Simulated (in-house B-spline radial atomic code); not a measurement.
A run on Cr⁻ that did not converge. Method: scalar-relativistic (X2C) r2SCAN0, spin-polarised, spherical fractional occupations, exact exchange averaged over the configuration, Fermi nucleus of rms radius 3.6452 fm; computed with an all-electron radial atomic-structure program (B-spline basis).

Command:
```bash
python run_scf.py task.json out
```
Settings (nuclear radius in fm, mass in u):
```
Z                24
configuration    [Ar] 3d5 4s2
hamiltonian      x2c
method           r2scan0
spin_polarised   True
nucleus          fermi
rms_radius       3.6452
atomic_mass      51.9405
speed_of_light   137.035999084
exact_exchange   averaged over the configuration
```

First and last ten iterations of the last attempt (damped for 15 steps, keeping 80 % of the old Fock matrix, then DIIS):
```
 iter        energy (Eh)    residual
    1       -1042.659971    1.68e-01
    2       -1045.691970    3.58e-01
    3       -1047.967506    2.37e-01
    4       -1049.278207    1.55e-01
    5       -1049.996367    1.15e-01
    6       -1050.368723    8.49e-02
    7       -1050.552617    6.03e-02
    8       -1050.641896    4.41e-02
    9       -1050.687104    3.28e-02
   10       -1050.712392    2.43e-02
  111       -1040.446103    1.83e-01
  112       -1050.665003    2.64e-02
  113       -1050.753830    7.32e-03
  114       -1050.762659    4.13e-03
  115       -1050.764367    1.89e-03
  116        -960.143789    1.54e-01
  117        -960.143010    1.54e-01
  118        -960.140774    1.54e-01
  119        -960.140316    1.54e-01
  120        -960.132487    1.54e-01
 not converged after 120 iterations
```

The smallest residual met was 1.9e-03; the threshold is about 2e-07. No energy from this run should be used. Cost of the run: 7.2 s on 1 thread of Arm Neoverse N1, with other jobs on the host.
